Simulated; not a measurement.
Consider the redistribution: `C[SiH](N)O[SiH3]` + `BC` → `C[SiH2]N` + `BCO[SiH3]`.

Gas-phase electronic energies from the program, PBE0-D4/def2-TZVP geometries. CCSD(T)/CBS adds triple-zeta CCSD(T) − MP2 to the extrapolated MP2 energy (def2 sets, frozen cores). This one scheme is used for every species. One conformer a species, not always the lowest.

```
           species  CCSD(T)/CBS(def2) energy (Eh)
`C[SiH](N)O[SiH3]`                     -751.64176
              `BC`                      -65.83255
        `C[SiH2]N`                     -386.08232
       `BCO[SiH3]`                     -431.30140
```

(1) Work out ΔE.

Largest T1 diagnostic among the species: 0.011.

## Answers

(1) ΔE = (-386.08232) + (-431.30140) − (-751.64176) − (-65.83255) = 0.09059 Eh = +237.8 kJ/mol.

The D4 term adds +5.2 kJ/mol with B3LYP and +3.1 kJ/mol with PBE0; it sums over pairs of atoms, weighted by their polarisabilities, and B3LYP, whose exchange is more repulsive, gets the larger term. From PBE to PBE0 (25 % exact exchange), in def2-TZVPP and without D4, ΔE moves by +8.5 kJ/mol.

B3LYP here is the variant with VWN-RPA as its local correlation; programs differ in this.

Wall-clock times of runs on species here: PBE0-D4/def2-TZVP vibrational analysis (3 runs), 38 s to 2.1 min each. They ran on 2 threads of Intel Xeon Platinum 8488C (where recorded). Some shared hosts; development build.
